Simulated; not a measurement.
All-electron atom: S2+ in [Ne] 3s2 3p2. Method: Dirac Kohn-Sham, PBE, spin-unpolarised, spherical densities, point nucleus; open shells fill j = l - 1/2 first; computed with a radial shooting solver on a logarithmic mesh with Libxc functionals.

Unscreened Slater integrals over Kohn-Sham orbitals (eV). Large and small components are both included. Empty in this configuration: 3p3/2.

integral,value
"F0(3p1/2,3p1/2)",13.929
"F0(3p1/2,3s1/2)",14.664
"G1(3p1/2,3s1/2)",9.7784
"F0(3p1/2,2p3/2)",18.892
"G2(3p1/2,2p3/2)",1.3186
"F0(3p1/2,2p1/2)",18.903
"G0(3p1/2,2p1/2)",1.3302
"F0(3p1/2,3p3/2)",13.906
"G2(3p1/2,3p3/2)",7.0811
"F0(3s1/2,3s1/2)",15.535
"F0(3s1/2,2p3/2)",20.594
"G1(3s1/2,2p3/2)",1.5649
"F0(3s1/2,2p1/2)",20.604
"G1(3s1/2,2p1/2)",1.5640
"F0(3s1/2,3p3/2)",14.638
"G1(3s1/2,3p3/2)",9.7531
"F0(2p3/2,2p3/2)",56.453
"F2(2p3/2,2p3/2)",26.121
"F0(2p3/2,2p1/2)",56.600
"G2(2p3/2,2p1/2)",26.135
"F0(2p3/2,3p3/2)",18.836
"F2(2p3/2,3p3/2)",3.2656
"G0(2p3/2,3p3/2)",1.3244
"G2(2p3/2,3p3/2)",1.3187
"F0(2p1/2,2p1/2)",56.750
"F0(2p1/2,3p3/2)",18.846
"G2(2p1/2,3p3/2)",1.3170
"F0(3p3/2,3p3/2)",13.884
"F2(3p3/2,3p3/2)",7.0711

Time and hardware: the calculation behind this took 0.04 s of wall time on one thread (processor not recorded).
